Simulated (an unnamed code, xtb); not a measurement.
One start, two levels: H9NSi3 (intended: SMILES N[SiH2][SiH2][SiH3]), torsions set: N1-Si2-Si3-Si4 = -60 deg, H5-N1-Si2-Si3 = 120 deg, Si2-Si3-Si4-H11 = -60 deg.

```xyz
13

N     -0.5907     2.0619     0.4342
Si    -0.8888     0.4354     1.1161
Si     0.7574    -0.9408     0.5018
Si     0.8147    -1.0578    -1.7264
H     -1.4072     2.2851    -0.1775
H     -0.6209     2.7334     1.2335
H     -0.9338     0.5165     2.5835
H     -2.1693    -0.0823     0.6123
H      2.0405    -0.4250     1.0011
H      0.5108    -2.2789     1.0590
H     -0.4708    -1.5699    -2.2234
H      1.0587     0.2837    -2.2768
H      1.8993    -1.9613    -2.1374
```
Charge 0, spin multiplicity 1.

With GFN2-xTB (xtb 6.7.1) the first stationary point (minimum) lies 10.5 kcal/mol below the start; the intended bonds are there; point group C1.

Problem. What does PBE0-D3(BJ)/def2-TZVP, restricted in the unnamed code give from the same start?

Solution. The same connectivity: the first stationary point (minimum) lies 8.36 kcal/mol below the start; the intended bonds are there; point group C1.
Bonds (Å): N1–Si2 1.727, N1–H5 1.008, N1–H6 1.008, Si2–Si3 2.352, Si2–H7 1.488, Si2–H8 1.488, Si3–Si4 2.338, Si3–H9 1.493, Si3–H10 1.492, Si4–H11 1.489, Si4–H12 1.490, Si4–H13 1.488; angles (°): Si2–N1–H5 118.9, Si2–N1–H6 118.8, H5–N1–H6 110.2, N1–Si2–Si3 114.5, N1–Si2–H7 107.6, N1–Si2–H8 107.8, Si3–Si2–H7 109.5, Si3–Si2–H8 107.8, H7–Si2–H8 109.5, Si2–Si3–Si4 109.1, Si2–Si3–H9 110.1, Si2–Si3–H10 111.9, Si4–Si3–H9 108.5, Si4–Si3–H10 109.3 (the first ones only). PBE0-D3(BJ): Another start of this set ends 0.18 kcal/mol lower at this level (same bonds; that end against this one: another conformation, H–N–Si–Si torsions 51/167° against 67/72°; C1). Bonds are judged by distance (1.2 times the sum of covalent radii, 1.32 for bridging hydrogen, 1.5 where pieces are held stiffly; atoms across a flat four-ring of two O, N, S or halogen bridges, and doubly bridged s-block atoms, are not joined).
